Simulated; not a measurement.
The numbers below are computed, except where a source is named.
Og, configuration [Rn] 5f14 6d10 7s2 7p6 (a chosen configuration; the ground configuration is not known). Code: a radial shooting solver on a logarithmic mesh with Libxc functionals. Model: scalar-relativistic Kohn-Sham, PBEsol, spin-polarised, spherical densities, point nucleus.

Normalised radial functions P(r) = r R(r), r in bohr:

r               6p       7p
0.0005825   0.0039   0.0013
0.0009413   0.0079   0.0027
0.001509    0.0159   0.0053
0.002419    0.0314   0.0105
0.003879    0.0604   0.0202
0.006219    0.1110   0.0371
0.00997     0.1862   0.0622
0.01598     0.2623   0.0876
0.02583     0.2480   0.0827
0.04141     0.0110   0.0034
0.06639    -0.3347  -0.1118
0.1064     -0.1579  -0.0515
0.1706      0.4773   0.1594
0.2736     -0.0854  -0.0357
0.4386     -0.6313  -0.1943
0.7088      0.8195   0.2947
1.136       1.0651   0.0655
1.822       0.2644  -0.6146
2.921       0.0144  -0.6090
4.682       0.0001  -0.2309
7.507       0.0000  -0.0336

6p: eigenvalue -111.77 eV, 4 radial nodes at r = 0.0420, 0.119, 0.264, 0.558 bohr, <r> = 1.00 bohr, 90 % of the charge inside 1.41 bohr. 7p: eigenvalue -7.127 eV, 5 radial nodes at r = 0.0420, 0.119, 0.262, 0.540, 1.18 bohr, <r> = 2.70 bohr, 90 % of the charge inside 3.98 bohr.

The calculation behind this took 0.45 s on one thread (processor not recorded).
